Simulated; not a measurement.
Geometry optimisation, DFT PBE, scalar-relativistic, plane waves, PAW.

Input file:

```yaml
crystal:
  lattice:
    - [7.67918, 0.0, 0.0]
    - [3.83959, 6.650365, 0.0]
    - [0.0, 0.0, 19.868765]
  atoms:
    - { symbol: H, position: [0.1666667, 0.1666667, 0.0503303] }
    - { symbol: H, position: [0.6666667, 0.1666667, 0.0503303] }
    - { symbol: H, position: [0.1666667, 0.6666667, 0.0503303] }
    - { symbol: H, position: [0.6666667, 0.6666667, 0.0503303] }
    - { symbol: Si, position: [0.1666667, 0.1666667, 0.1258256] }
    - { symbol: Si, position: [0.6666667, 0.1666667, 0.1258256] }
    - { symbol: Si, position: [0.1666667, 0.6666667, 0.1258256] }
    - { symbol: Si, position: [0.6666667, 0.6666667, 0.1258256] }
    - { symbol: Si, position: [-0.1666667, 0.3333333, 0.1652721] }
    - { symbol: Si, position: [0.3333333, 0.3333333, 0.1652721] }
    - { symbol: Si, position: [-0.1666667, 0.8333333, 0.1652721] }
    - { symbol: Si, position: [0.3333333, 0.8333333, 0.1652721] }
    - { symbol: Si, position: [-0.1666667, 0.3333333, 0.2836116] }
    - { symbol: Si, position: [0.3333333, 0.3333333, 0.2836116] }
    - { symbol: Si, position: [-0.1666667, 0.8333333, 0.2836116] }
    - { symbol: Si, position: [0.3333333, 0.8333333, 0.2836116] }
    - { symbol: Si, position: [0.0, 0.0, 0.3230581] }
    - { symbol: Si, position: [0.5, 0.0, 0.3230581] }
    - { symbol: Si, position: [0.0, 0.5, 0.3230581] }
    - { symbol: Si, position: [0.5, 0.5, 0.3230581] }
    - { symbol: H, position: [0.5, 0.0, 0.3960369] }
    - { symbol: H, position: [0.0, 0.5, 0.3960369] }
    - { symbol: H, position: [0.5, 0.5, 0.3960369] }
    - { symbol: Hf, position: [-0.0053109, 0.6636275, 0.5314253], spin: 1.0 }
    - { symbol: Cl, position: [-0.3342655, 0.83072, 0.4925422] }
    - { symbol: Cl, position: [0.1563789, 0.3349604, 0.4925422] }
    - { symbol: Cl, position: [0.161605, 0.8253793, 0.4925422] }
    - { symbol: Cl, position: [-0.0053109, 0.6636275, 0.6481915] }
magnetization:
  spin_polarized: true
basis:
  ecutwfc: 420.0
kpoints:
  mp_grid: { grid: [2, 2, 1] }
hamiltonian:
  xc: pbe
  pseudopotentials: { kind: paw, paw: { folder: soft_1 } }
scf:
  occupations: { method: gaussian, width: 0.05 }
  lower_state_search: "off"
relax:
  f_tol: 0.03
  max_steps: 60
  adjacent_minimum: "off"
  constraints: [{ sites: [0, 1, 2, 3, 4, 5, 6, 7] }]
output:
  write_density: true
  write_potential: true
  elf: true
  volumetric_format: npy
```

Run as:

```bash
$ dft run input.yaml --threads 4 --pin off --max-ram 10240MiB --backend cpu --events-out ev --progress --plain --runs-dir out
```

**Question.** Where does it end, and by what steps?

**Answer.** The forces met the threshold. The force dipped under the threshold on the way, but the program's further checks kept it going. Limits of this set-up: slab without dipole correction, no dispersion correction for a molecule that may bind weakly. After 19 steps the energy has fallen by 0.585 eV; Cl25 moved furthest, 1.72 Å.

```tsv
step	energy less start (eV)	largest force component (eV/Å)	accepted
0	0.0000	1.307	yes
1	-0.3037	0.360	yes
2	-0.4221	0.128	yes
3	-0.4868	0.083	yes
4	-0.5318	0.090	yes
5	-0.5579	0.099	yes
6	-0.5706	0.073	yes
7	-0.5766	0.070	yes
8	-0.5799	0.039	yes
9	-0.5777	0.060	no
10	-0.5816	0.012	yes
11	-0.5821	0.021	yes
12	-0.5824	0.032	yes
13	-0.5828	0.037	yes
14	-0.5834	0.039	yes
15	-0.5839	0.042	yes
16	-0.5827	0.115	no
17	-0.5846	0.015	yes
18	-0.5831	0.082	no
19	-0.5850	0.008	yes
```

```xyz
28
Lattice="7.6792 0.0000 0.0000 3.8396 6.6504 0.0000 0.0000 0.0000 19.8688" Properties=species:S:1:pos:R:3
H 1.920 1.108 1.000
H 5.759 1.108 1.000
H 3.840 4.434 1.000
H 7.679 4.434 1.000
Si 1.920 1.108 2.500
Si 5.759 1.108 2.500
Si 3.840 4.434 2.500
Si 7.679 4.434 2.500
Si 0.000 2.219 3.264
Si 3.840 2.217 3.267
Si 1.918 5.541 3.264
Si 5.761 5.541 3.265
Si -0.001 2.223 5.625
Si 3.841 2.216 5.625
Si 1.915 5.540 5.627
Si 5.765 5.539 5.627
Si 0.001 0.001 6.313
Si 3.840 0.003 6.400
Si 1.923 3.323 6.393
Si 5.757 3.324 6.400
H 3.840 0.002 7.903
H 1.919 3.321 7.897
H 5.760 3.323 7.903
Hf 2.449 4.060 11.602
Cl 0.232 4.404 11.029
Cl 3.034 1.861 11.176
Cl 3.803 5.482 10.378
Cl 2.726 4.502 13.856
```

Whether the end is a true minimum wasn't checked by a vibrational analysis.

Time of the run: 5.6 min on 4 threads of Arm Neoverse V1, with other jobs on the host, peak memory 2.4 GiB.
